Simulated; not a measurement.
Reactions of `N[SiH](N)N[SiH3]`.

Calculated with an electronic-structure code (gas phase, PBE0-D4/def2-TZVP geometries, no zero-point term in ΔE). CCSD(T)/CBS is the MP2 limit (def2-TZVPP, def2-QZVPP) plus CCSD(T) − MP2 in def2-TZVPP, frozen cores. This one scheme is used for every species, atoms too. Functionals use def2-TZVPP. No spin–orbit coupling; open shells (•) take unrestricted orbitals. Spin–orbit coupling would lower the free atoms: a little for Si. Bonds to Br, Ge are less sure, by a few kJ/mol each and by 10 to 20 or more in all where they break to atoms, as the def2 sets lack core-valence functions. Scalar relativity is left out up to krypton. One conformer a species, not always the lowest.

```csv
reaction,PBE-D4 (kJ/mol),B2PLYP (kJ/mol),r2SCAN-D4 (kJ/mol)
`N[SiH](N)N[SiH3]` + `[OH][GeH]([F])[F]` → `[F][GeH]([F])[O][SiH3]` + `N[SiH](N)N`,-32,-45,-39
`N[SiH](N)N[SiH3]` → 9 H• + 3 N• + 2 Si•,4798,4722,4739
`N[SiH](N)N[SiH3]` + `C=N` → `N=C[SiH](N)N` + `N[SiH3]`,74,81,81
`N[SiH](N)N[SiH3]` + H₂O → `N[SiH](N)O` + `N[SiH3]`,-32,-42,-38
`N[SiH](N)N[SiH3]` + `O[SiH](O)Br` → `O[SiH](Br)O[SiH3]` + `N[SiH](N)N`,-40,-51,-46
`N[SiH](N)N[SiH3]` + `N#CO` → `N#CO[SiH3]` + `N[SiH](N)N`,-29,-41,-34
`N[SiH](N)N[SiH3]` + NH₃ → `N[SiH](N)N` + `N[SiH3]`,14,10,14
`N[SiH](N)N[SiH3]` + H–F → `N[SiH](N)F` + `N[SiH3]`,-80,-93,-89
```

Question: Give the CCSD(T)/CBS values in the same order. (An estimate is asked.)

Answer: the program gave: -42, 4785, 83, -33, -49, -36, 15, -81 kJ/mol.

Largest T1 diagnostic: 0.014, for `N#CO`.

Wall-clock times of runs on species here (2 to 14 atoms): PBE-D4/def2-TZVPP single point (16 runs), 0.2 to 3.9 s each; r2SCAN-D4/def2-TZVPP single point (16 runs), 0.45 to 7 s each; MP2/def2-QZVPP single point (10 runs), 9.5 to 86 s each; PBE0-D4/def2-TZVP vibrational analysis (13 runs), 0.8 s to 3 min each. They ran on 2 to 4 threads of various AMD EPYC and Arm Neoverse processors (where recorded). Some hosts were shared, so the times are rough. The program was a development build.
